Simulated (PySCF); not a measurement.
PySCF input file for CH6O2Si2, SMILES O=C([SiH3])[SiH2]O, HF/def2-TZVP. The structure is a stationary point at B3LYP-D3(BJ)/def2-SVP. The geometry has at least one imaginary mode, so it is a saddle point at that level. This is a generated structure with no PubChem entry under its InChIKey; it may be hypothetical. The values are those of a single conformer.

```python
import numpy as np
from pyscf import gto, scf, dft, lo
from pyscf.data import radii
from pyscf.prop.polarizability import rks as pol

mol = gto.M(
    atom='''
    O    -1.56420598   -0.08786065    0.00000000
    C    -0.36758581   -0.35068746    0.00000000
    Si    0.24302079   -2.19445261   -0.00000000
    Si    0.77401091    1.23404567   -0.00000000
    O    -0.35300601    2.45298860   -0.00000000
    H     1.09245138   -2.39359197    1.21099673
    H    -0.91431431   -3.12823282    0.00000000
    H     1.09245138   -2.39359197   -1.21099673
    H     1.63895588    1.24357534    1.21301323
    H     1.63895588    1.24357534   -1.21301322
    H    -1.24373323    2.05706435    0.00000000
    ''',
    basis='def2-TZVP',
    charge=0,
    spin=0,
    symmetry=True,
    max_memory=1600,
    verbose=4,
)
mf = scf.RHF(mol).density_fit(auxbasis='def2-universal-jkfit')
mf.conv_tol = 1e-10
mf.max_cycle = 100
mf.kernel()
mf.analyze()

dm = mf.make_rdm1()
dma, dmb = (dm[0], dm[1]) if dm.ndim == 3 else (dm / 2, dm / 2)
S, Zs, sl = mol.intor('int1e_ovlp'), mol.atom_charges(), mol.aoslice_by_atom()[:, 2:]
def atom_sum(d, blocks=sl):
    return np.array([d[p0:p1].sum() for p0, p1 in blocks])
pop = {'Mulliken': (atom_sum(np.diag(dma @ S)), atom_sum(np.diag(dmb @ S)))}
for name, c in (('lowdin', lo.orth_ao(mol, 'lowdin', pre_orth_ao=None)), ('meta_lowdin', lo.orth_ao(mol, 'meta_lowdin'))):
    c = S @ c
    pop[name] = (atom_sum(np.diag(c.T @ dma @ c)), atom_sum(np.diag(c.T @ dmb @ c)))
orbo = mf.mo_coeff[:, mf.mo_occ > 0]
c = S @ lo.vec_lowdin(lo.iao.iao(mol, orbo), S)
ref = lo.iao.reference_mol(mol).aoslice_by_atom()[:, 2:]
pop['IAO'] = (atom_sum(np.diag(c.T @ dma @ c), ref), atom_sum(np.diag(c.T @ dmb @ c), ref))
for name, (a, b) in pop.items():
    print(name, 'charges', (Zs - a - b).round(4), 'spin', (a - b).round(4))
PS, RS = (dma + dmb) @ S, (dma - dmb) @ S
mayer = np.array([[(PS[a:b, c:d] * PS[c:d, a:b].T + RS[a:b, c:d] * RS[c:d, a:b].T).sum() for c, d in sl] for a, b in sl])
c = S @ lo.orth_ao(mol, 'lowdin', pre_orth_ao=None)
wa, wb = c.T @ dma @ c, c.T @ dmb @ c
wiberg = np.array([[2 * (wa[a:b, e:f]**2 + wb[a:b, e:f]**2).sum() for e, f in sl] for a, b in sl])
for i in range(mol.natm):
    for j in range(i):
        if max(mayer[i, j], wiberg[i, j]) > 0.1:
            print(f'bond order {mol.atom_symbol(j)}{j + 1}-{mol.atom_symbol(i)}{i + 1}: Mayer {mayer[i, j]:.3f}, Wiberg (Lowdin) {wiberg[i, j]:.3f}')
# multipoles about the centre of nuclear charge
Zn = np.array([gto.charge(mol.atom_pure_symbol(i)) for i in range(mol.natm)])
O = Zn @ mol.atom_coords() / Zn.sum()
R = mol.atom_coords() - O
with mol.with_common_orig(O):
    r, rr = mol.intor('int1e_r'), mol.intor('int1e_rr').reshape(3, 3, mol.nao, mol.nao)
dip = (Zs @ R - np.einsum('xij,ij->x', r, dma + dmb)) * 2.541746473
q2 = np.einsum('a,ax,ay->xy', Zs, R, R) - np.einsum('xyij,ij->xy', rr, dma + dmb)
quad = (1.5 * q2 - 0.5 * np.trace(q2) * np.eye(3)) * 1.3450342
print('dipole / D', dip.round(4), 'traceless quadrupole (Buckingham) / D A', quad.round(4))
# charges fitted to the electrostatic potential on shells of 1.4 to 2.0 van der Waals radii
rv = radii.VDW[Zn]
leb = dft.LebedevGrid.MakeAngularGrid(50)[:, :3]
pts = np.vstack([p for s in (1.4, 1.6, 1.8, 2.0) for i in range(mol.natm) for p in [mol.atom_coord(i) + s * rv[i] * leb]
                 for p in [p[(np.linalg.norm(p[:, None] - mol.atom_coords(), axis=2) >= s * rv - 1e-6).all(1)]]])
A = 1 / np.linalg.norm(pts[:, None] - mol.atom_coords(), axis=2)
V = A @ Zs - np.hstack([np.einsum('gij,ij->g', mol.intor('int1e_grids', grids=p), dma + dmb) for p in np.array_split(pts, 40)])
n = mol.natm
esp = np.linalg.solve(np.block([[A.T @ A, np.ones((n, 1))], [np.ones((1, n)), np.zeros((1, 1))]]), np.r_[A.T @ V, mol.charge])[:n]
print('ESP charges', esp.round(4))
p = pol.Polarizability(mf)
p.max_cycle_cphf = 60
try:
    alpha = p.polarizability()
except RuntimeError as err:
    print('polarisability failed:', err)
```

It prints:

```
[...]
MO #148 (A' #99), energy= 3.14384662407692 occ= 0
MO #149 (A" #50), energy= 3.18379634276161 occ= 0
MO #150 (A" #51), energy= 3.20018470902202 occ= 0
MO #151 (A' #100), energy= 3.27870867638181 occ= 0
MO #152 (A" #52), energy= 3.29154857568157 occ= 0
MO #153 (A" #53), energy= 3.31666854641595 occ= 0
MO #154 (A' #101), energy= 3.3330684255133 occ= 0
MO #155 (A' #102), energy= 3.40936012484517 occ= 0
MO #156 (A' #103), energy= 3.44149045570638 occ= 0
MO #157 (A" #54), energy= 3.44587504889852 occ= 0
MO #158 (A' #104), energy= 3.48270596804359 occ= 0
MO #159 (A' #105), energy= 3.57613907918201 occ= 0
MO #160 (A" #55), energy= 3.60600824076721 occ= 0
MO #161 (A' #106), energy= 3.73683965655618 occ= 0
MO #162 (A' #107), energy= 3.81049800876131 occ= 0
MO #163 (A' #108), energy= 3.87910992160944 occ= 0
MO #164 (A" #56), energy= 3.90288997706976 occ= 0
MO #165 (A' #109), energy= 4.0299797199536 occ= 0
MO #166 (A' #110), energy= 4.14046102779044 occ= 0
MO #167 (A' #111), energy= 4.23130492449458 occ= 0
MO #168 (A' #112), energy= 4.70688900805856 occ= 0
MO #169 (A" #57), energy= 5.58377283737788 occ= 0
MO #170 (A' #113), energy= 5.59241591559459 occ= 0
MO #171 (A" #58), energy= 5.6026508846575 occ= 0
MO #172 (A' #114), energy= 5.61010296873858 occ= 0
MO #173 (A" #59), energy= 5.65154404628626 occ= 0
MO #174 (A' #115), energy= 5.67205475949086 occ= 0
MO #175 (A" #60), energy= 5.84828492180587 occ= 0
MO #176 (A" #61), energy= 5.89106231676076 occ= 0
MO #177 (A' #116), energy= 5.9126568272036 occ= 0
MO #178 (A' #117), energy= 5.91761133412827 occ= 0
MO #179 (A" #62), energy= 6.47752405035761 occ= 0
MO #180 (A' #118), energy= 6.55986026148596 occ= 0
MO #181 (A' #119), energy= 6.6432067034428 occ= 0
MO #182 (A" #63), energy= 6.72159878750105 occ= 0
MO #183 (A' #120), energy= 6.73175747207671 occ= 0
MO #184 (A" #64), energy= 6.7389269031288 occ= 0
MO #185 (A' #121), energy= 6.75425585183192 occ= 0
MO #186 (A" #65), energy= 6.83695647670351 occ= 0
MO #187 (A' #122), energy= 6.85960441157998 occ= 0
MO #188 (A" #66), energy= 6.9164514721532 occ= 0
MO #189 (A' #123), energy= 7.01406075637574 occ= 0
MO #190 (A' #124), energy= 7.06166810041781 occ= 0
MO #191 (A' #125), energy= 7.08299331913503 occ= 0
MO #192 (A" #67), energy= 7.08632458133537 occ= 0
MO #193 (A' #126), energy= 7.15731109166996 occ= 0
MO #194 (A" #68), energy= 7.27911690823214 occ= 0
MO #195 (A' #127), energy= 7.40940023082389 occ= 0
MO #196 (A' #128), energy= 7.43260823267792 occ= 0
MO #197 (A' #129), energy= 7.53647170060362 occ= 0
MO #198 (A' #130), energy= 7.57610656568361 occ= 0
MO #199 (A' #131), energy= 11.5575358012421 occ= 0
MO #200 (A' #132), energy= 11.8759523577352 occ= 0
MO #201 (A' #133), energy= 23.6491307665526 occ= 0
MO #202 (A' #134), energy= 45.0634397130918 occ= 0
MO #203 (A' #135), energy= 45.2958195054164 occ= 0
 ** Mulliken pop on meta-lowdin orthogonal AOs  **
 ** Mulliken pop  **
pop of  0 O 1s            1.99999
pop of  0 O 2s            1.68770
pop of  0 O 3s            0.00726
pop of  0 O 4s            0.00031
pop of  0 O 5s            0.00008
pop of  0 O 2px           1.51377
pop of  0 O 2py           1.88392
pop of  0 O 2pz           1.33810
pop of  0 O 3px           0.00180
pop of  0 O 3py           0.00825
pop of  0 O 3pz           0.00083
pop of  0 O 4px           0.00021
pop of  0 O 4py           0.00148
pop of  0 O 4pz           0.00061
pop of  0 O 3dxy          0.00291
pop of  0 O 3dyz          0.00013
pop of  0 O 3dz^2         0.00225
pop of  0 O 3dxz          0.00407
pop of  0 O 3dx2-y2       0.00590
pop of  0 O 4dxy          0.00016
pop of  0 O 4dyz          0.00001
pop of  0 O 4dz^2         0.00014
pop of  0 O 4dxz          0.00008
pop of  0 O 4dx2-y2       0.00025
pop of  0 O 4f-3          0.00028
pop of  0 O 4f-2          0.00002
pop of  0 O 4f-1          0.00001
pop of  0 O 4f+0          0.00004
pop of  0 O 4f+1          0.00017
pop of  0 O 4f+2          0.00009
pop of  0 O 4f+3          0.00033
pop of  1 C 1s            1.99999
pop of  1 C 2s            1.13284
pop of  1 C 3s            0.00528
pop of  1 C 4s            0.00312
pop of  1 C 5s            0.00040
pop of  1 C 2px           0.97562
pop of  1 C 2py           1.22199
pop of  1 C 2pz           0.64471
pop of  1 C 3px           0.00877
pop of  1 C 3py           0.00111
pop of  1 C 3pz           0.00192
pop of  1 C 4px           0.00213
pop of  1 C 4py           0.00523
pop of  1 C 4pz           0.00038
pop of  1 C 3dxy          0.01013
pop of  1 C 3dyz          0.00041
pop of  1 C 3dz^2         0.00289
pop of  1 C 3dxz          0.00484
pop of  1 C 3dx2-y2       0.00452
pop of  1 C 4dxy          0.00069
pop of  1 C 4dyz          0.00024
pop of  1 C 4dz^2         0.00024
pop of  1 C 4dxz          0.00018
pop of  1 C 4dx2-y2       0.00112
pop of  1 C 4f-3          0.00052
pop of  1 C 4f-2          0.00004
pop of  1 C 4f-1          0.00051
pop of  1 C 4f+0          0.00030
pop of  1 C 4f+1          0.00055
pop of  1 C 4f+2          0.00009
pop of  1 C 4f+3          0.00104
pop of  2 Si 1s           2.00000
pop of  2 Si 2s           1.99991
pop of  2 Si 3s           1.03953
pop of  2 Si 4s           0.00355
pop of  2 Si 5s           0.00005
pop of  2 Si 2px          1.99999
pop of  2 Si 2py          1.99999
pop of  2 Si 2pz          2.00000
pop of  2 Si 3px          0.78337
pop of  2 Si 3py          0.69321
pop of  2 Si 3pz          0.79296
pop of  2 Si 4px          0.01152
pop of  2 Si 4py          0.00926
pop of  2 Si 4pz          0.00995
pop of  2 Si 5px          0.00022
pop of  2 Si 5py          0.00077
pop of  2 Si 5pz          0.00018
pop of  2 Si 6px          0.00001
pop of  2 Si 6py          0.00001
pop of  2 Si 6pz          0.00000
pop of  2 Si 3dxy         0.00903
pop of  2 Si 3dyz         0.00029
pop of  2 Si 3dz^2        0.00917
pop of  2 Si 3dxz         0.01392
pop of  2 Si 3dx2-y2      0.00761
pop of  2 Si 4dxy         0.00282
pop of  2 Si 4dyz         0.00043
pop of  2 Si 4dz^2        0.00185
pop of  2 Si 4dxz         0.00196
pop of  2 Si 4dx2-y2      0.00111
pop of  2 Si 4f-3         0.00076
pop of  2 Si 4f-2         0.00003
pop of  2 Si 4f-1         0.00012
pop of  2 Si 4f+0         0.00003
pop of  2 Si 4f+1         0.00124
pop of  2 Si 4f+2         0.00016
pop of  2 Si 4f+3         0.00052
pop of  3 Si 1s           2.00000
pop of  3 Si 2s           1.99988
pop of  3 Si 3s           0.95220
pop of  3 Si 4s           0.00461
pop of  3 Si 5s           0.00011
pop of  3 Si 2px          1.99999
pop of  3 Si 2py          1.99999
pop of  3 Si 2pz          2.00000
pop of  3 Si 3px          0.62997
pop of  3 Si 3py          0.51198
pop of  3 Si 3pz          0.80138
pop of  3 Si 4px          0.01088
pop of  3 Si 4py          0.00982
pop of  3 Si 4pz          0.01130
pop of  3 Si 5px          0.00090
pop of  3 Si 5py          0.00158
pop of  3 Si 5pz          0.00024
pop of  3 Si 6px          0.00002
pop of  3 Si 6py          0.00003
pop of  3 Si 6pz          0.00001
pop of  3 Si 3dxy         0.01014
pop of  3 Si 3dyz         0.00618
pop of  3 Si 3dz^2        0.01006
pop of  3 Si 3dxz         0.01976
pop of  3 Si 3dx2-y2      0.00920
pop of  3 Si 4dxy         0.00373
pop of  3 Si 4dyz         0.00047
pop of  3 Si 4dz^2        0.00164
pop of  3 Si 4dxz         0.00316
pop of  3 Si 4dx2-y2      0.00229
pop of  3 Si 4f-3         0.00049
pop of  3 Si 4f-2         0.00056
pop of  3 Si 4f-1         0.00005
pop of  3 Si 4f+0         0.00049
pop of  3 Si 4f+1         0.00143
pop of  3 Si 4f+2         0.00057
pop of  3 Si 4f+3         0.00099
pop of  4 O 1s            1.99999
pop of  4 O 2s            1.64212
pop of  4 O 3s            0.00167
pop of  4 O 4s            0.00154
pop of  4 O 5s            0.00007
pop of  4 O 2px           1.44613
pop of  4 O 2py           1.77840
pop of  4 O 2pz           1.90495
pop of  4 O 3px           0.00288
pop of  4 O 3py           0.00370
pop of  4 O 3pz           0.00704
pop of  4 O 4px           0.00234
pop of  4 O 4py           0.00276
pop of  4 O 4pz           0.00135
pop of  4 O 3dxy          0.00621
pop of  4 O 3dyz          0.00307
pop of  4 O 3dz^2         0.00323
pop of  4 O 3dxz          0.00003
pop of  4 O 3dx2-y2       0.00203
pop of  4 O 4dxy          0.00044
pop of  4 O 4dyz          0.00036
pop of  4 O 4dz^2         0.00037
pop of  4 O 4dxz          0.00003
pop of  4 O 4dx2-y2       0.00025
pop of  4 O 4f-3          0.00027
pop of  4 O 4f-2          0.00001
pop of  4 O 4f-1          0.00017
pop of  4 O 4f+0          0.00016
pop of  4 O 4f+1          0.00025
pop of  4 O 4f+2          0.00002
pop of  4 O 4f+3          0.00013
pop of  5 H 1s            1.11630
pop of  5 H 2s            0.00308
pop of  5 H 3s            0.00091
pop of  5 H 2px           0.00175
pop of  5 H 2py           0.00017
pop of  5 H 2pz           0.00354
pop of  6 H 1s            1.10211
pop of  6 H 2s            0.00402
pop of  6 H 3s            0.00067
pop of  6 H 2px           0.00339
pop of  6 H 2py           0.00208
pop of  6 H 2pz           0.00010
pop of  7 H 1s            1.11630
pop of  7 H 2s            0.00308
pop of  7 H 3s            0.00091
pop of  7 H 2px           0.00175
pop of  7 H 2py           0.00017
pop of  7 H 2pz           0.00354
pop of  8 H 1s            1.13721
pop of  8 H 2s            0.00344
pop of  8 H 3s            0.00140
pop of  8 H 2px           0.00198
pop of  8 H 2py           0.00014
pop of  8 H 2pz           0.00417
pop of  9 H 1s            1.13721
pop of  9 H 2s            0.00344
pop of  9 H 3s            0.00140
pop of  9 H 2px           0.00198
pop of  9 H 2py           0.00014
pop of  9 H 2pz           0.00417
pop of  10 H 1s           0.61492
pop of  10 H 2s           0.00840
pop of  10 H 3s           0.00539
pop of  10 H 2px          0.00126
pop of  10 H 2py          0.00127
pop of  10 H 2pz          0.00159
 [note: PySCF takes these on meta-Lowdin orbitals]
 ** Mulliken atomic charges  **
charge of    0O =     -0.46115
charge of    1C =     -0.03180
charge of    2Si =      0.60444
charge of    3Si =      0.99390
charge of    4O =     -0.81196
charge of    5H =     -0.12576
charge of    6H =     -0.11237
charge of    7H =     -0.12576
charge of    8H =     -0.14835
charge of    9H =     -0.14835
charge of   10H =      0.36717
Dipole moment(X, Y, Z, Debye):  1.68517, -1.97146,  0.00000
Mulliken charges [-0.4293  0.0189  0.2955  0.5998 -0.665  -0.0343 -0.024  -0.0343 -0.0518
 -0.0518  0.3764] spin [0. 0. 0. 0. 0. 0. 0. 0. 0. 0. 0.]
lowdin charges [ 0.0416 -0.4662  0.3612  0.287  -0.1829 -0.0458 -0.0422 -0.0458 -0.0516
 -0.0516  0.1963] spin [0. 0. 0. 0. 0. 0. 0. 0. 0. 0. 0.]
meta_lowdin charges [-0.4612 -0.0318  0.6044  0.9939 -0.812  -0.1258 -0.1124 -0.1258 -0.1484
 -0.1484  0.3672] spin [0. 0. 0. 0. 0. 0. 0. 0. 0. 0. 0.]
IAO charges [-0.4585 -0.1193  0.7588  1.1519 -0.862  -0.1628 -0.1469 -0.1628 -0.1902
 -0.1902  0.382 ] spin [0. 0. 0. 0. 0. 0. 0. 0. 0. 0. 0.]
bond order O1-C2: Mayer 1.802, Wiberg (Lowdin) 2.653
bond order O1-Si3: Mayer 0.025, Wiberg (Lowdin) 0.168
bond order C2-Si3: Mayer 0.894, Wiberg (Lowdin) 1.078
bond order O1-Si4: Mayer 0.032, Wiberg (Lowdin) 0.189
bond order C2-Si4: Mayer 0.897, Wiberg (Lowdin) 1.005
bond order Si3-Si4: Mayer 0.008, Wiberg (Lowdin) 0.102
bond order Si4-O5: Mayer 1.105, Wiberg (Lowdin) 1.631
bond order Si3-H6: Mayer 0.966, Wiberg (Lowdin) 0.955
bond order Si3-H7: Mayer 0.977, Wiberg (Lowdin) 0.960
bond order Si3-H8: Mayer 0.966, Wiberg (Lowdin) 0.955
bond order Si4-H9: Mayer 0.961, Wiberg (Lowdin) 0.941
bond order Si4-H10: Mayer 0.961, Wiberg (Lowdin) 0.941
bond order Si4-H11: Mayer 0.026, Wiberg (Lowdin) 0.114
bond order O5-H11: Mayer 0.830, Wiberg (Lowdin) 0.980
dipole / D [ 1.6852 -1.9715  0.    ] traceless quadrupole (Buckingham) / D A [[-0.5728 -0.8989  0.    ]
 [-0.8989 -2.6042  0.    ]
 [ 0.      0.      3.177 ]]
ESP charges [-0.442   0.1944  0.3147  0.7454 -0.6784 -0.0943 -0.0455 -0.0943 -0.1519
 -0.1519  0.4036]
Isotropic polarizability 64.4950378892
Polarizability anisotropy 16.5176899448
```

The run converged.
